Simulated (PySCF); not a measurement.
# ²⁹Si chemical shifts

[PySCF 2.14: structure optimised with GFN2-xTB; NMR shieldings at PBE0/pcSseg-1/GIAO; no relativistic terms; gas phase; single conformer; equivalent nuclei averaged]

Shieldings were converted by a linear fit to measured shifts: ²⁹Si (scatter 8.9 ppm rms, 25.8 ppm with the 6 outliers that the fit left out vs TMS, solution or neat liquid). Occasional misses reach two or three times the rms, and more in compound classes unlike the fitted ones.

**Question.** Give the ²⁹Si shifts of `C#CC[SiH2]/C=C(/C#N)OC`, `CO[Si](Cl)(OC)OC`, `C[SiH2]/C=C(\C#N)SC`.

**Answer.** 
```csv
compound,environment,δ (ppm)
C#CC[SiH2]/C=C(/C#N)OC,"silicon bonded to 2 C, 2 H",-51.7
CO[Si](Cl)(OC)OC,"silicon bonded to Cl, 3 O",-66.3
C[SiH2]/C=C(\C#N)SC,"silicon bonded to 2 C, 2 H",-50.0
```

**Question.** Match the shifts -24.3, -35.7, -48.9, -59.8 ppm to `CC#C[SiH2]O/C(C#N)=C/C`, `C=N[Si@@](Cl)(C#CC)CCC`, `[SiH3]O/C=C/c1ccncc1`, `CO[Si@](N)(O)OC(C)=O`.

**Answer.** -24.3: C=N[Si@@](Cl)(C#CC)CCC (silicon bonded to 2 C, Cl, N); -35.7: [SiH3]O/C=C/c1ccncc1 (silicon bonded to O, 3 H); -48.9: CC#C[SiH2]O/C(C#N)=C/C (silicon bonded to C, O, 2 H); -59.8: CO[Si@](N)(O)OC(C)=O (silicon bonded to N, 3 O).

Cost: 7 timed runs behind this (PBE0/pcSseg-1 NMR shielding; inputs of 17 to 22 atoms) needed 46 s to 1.8 min of wall time each (median 80 s), on one thread of Arm Neoverse N1 or Arm Neoverse V1. The hosts were shared with other jobs, which can slow a run.
